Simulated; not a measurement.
Isolated molecules relaxed with PBE0-D4/def2-TZVP; ΔE leaves out vibrations. CCSD(T)/CBS adds triple-zeta CCSD(T) − MP2 to the extrapolated MP2 energy (def2 sets, frozen cores). Functionals use def2-TZVPP. B3LYP here is the variant with VWN-RPA as its local correlation; programs differ in this. One conformer a species, not always the lowest.

`C=N[SiH](O)[SiH3]` → `N[Si]1(O)C[SiH2]1`  (isomerisation)

CCSD(T)/CBS gives -42.7 kJ/mol.

Q: Another level gave -24.7 kJ/mol. Which?
A. PBE0-D4/def2-TZVPP
B. B3LYP/def2-TZVPP
C. HF/def2-TZVPP
D. ωB97M-V/def2-TZVPP

A: B. B3LYP -24.7, ωB97M-V -47.2, PBE0-D4 -56.5, HF/def2-TZVPP 4.1 kJ/mol.

Largest T1 diagnostic among the species: 0.013.

From PBE to PBE0 (25 % exact exchange), in def2-TZVPP and without D4, ΔE moves by −5.7 kJ/mol. In def2-TZVPP, CCSD(T) changes the Hartree–Fock value by −39.1 kJ/mol (the triples alone add −2.7 kJ/mol) and MP2 changes it by −54.1 kJ/mol.

CCSD(T)/CBS has its own doubt, a few kJ/mol and more with outer-core shells, so smaller differences from it don't rank the levels.

Wall times of runs on species here (12 atoms): PBE0-D4/def2-TZVPP single point (2 runs), 2.9 to 3.6 s each; PBE0-D4/def2-TZVP vibrational analysis, 2.4 min. They ran on 4 threads of Intel Xeon Platinum 8259CL or Intel Xeon at 2.8 GHz. The hosts were shared, so the times are rough. The program was a development build.
